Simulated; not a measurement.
Species: No XVIII. Configuration: [Hg] 5f5.

Method: scalar-relativistic Kohn-Sham, BLYP, spin-polarised, spherical densities, finite nucleus; open shells are filled with parallel spins first (spin-orbit coupling, left out, can overturn this in heavy ions); Fermi nuclear charge, rms radius 5.9 fm (estimated from 0.836 A^(1/3) + 0.57 fm); computed with a radial shooting solver on a logarithmic mesh with Libxc functionals.

Energy parts (eV):
part                       energy
total                  -991926.40
kinetic                1226447.75
electron-nucleus      -2535535.51
Hartree                 332357.74
exchange-correlation    -15196.37

Orbitals (lengths in bohr, moments of r in powers of bohr):
orbital  occ.  eigenvalue (eV)      <r^2>
1s down     1        -150312.8  0.0001927
1s up       1        -150312.8  0.0001927
2s up       1        -29578.92   0.002838
2s down     1        -29578.88   0.002838
2p up       3        -23622.57   0.002706
2p down     3        -23622.53   0.002706
3s up       1        -7973.086    0.01824
3s down     1        -7971.853    0.01824
3p up       3        -6357.152    0.02051
3p down     3        -6355.828    0.02051
3d up       5        -5173.400    0.01726
3d down     5        -5172.344    0.01726
4s up       1        -2406.795    0.08227
4s down     1        -2406.034    0.08228
4p up       3        -1880.495    0.09914
4p down     3        -1879.857    0.09912
4d up       5        -1429.134     0.1069
4d down     5        -1428.404     0.1068
4f up       7        -979.6831    0.09970
4f down     7        -978.5125    0.09960
5s up       1        -824.5412     0.3261
5s down     1        -820.9111     0.3248
5p up       3        -651.1718     0.4150
5p down     3        -646.7165     0.4136
5d up       5        -489.4473     0.5239
5d down     5        -484.5440     0.5228
6s up       1        -367.8043      1.162
6s down     1        -363.6677      1.172
5f up       5        -333.1711     0.7176
5f down     0        -328.1746     0.7207

The highest occupied level is 5f up at -333.17 eV. The electron density at the nucleus is 1.638e+07 e/bohr^3 (large components only).

The run behind this took 0.39 s (wall time) on one thread (processor not recorded).
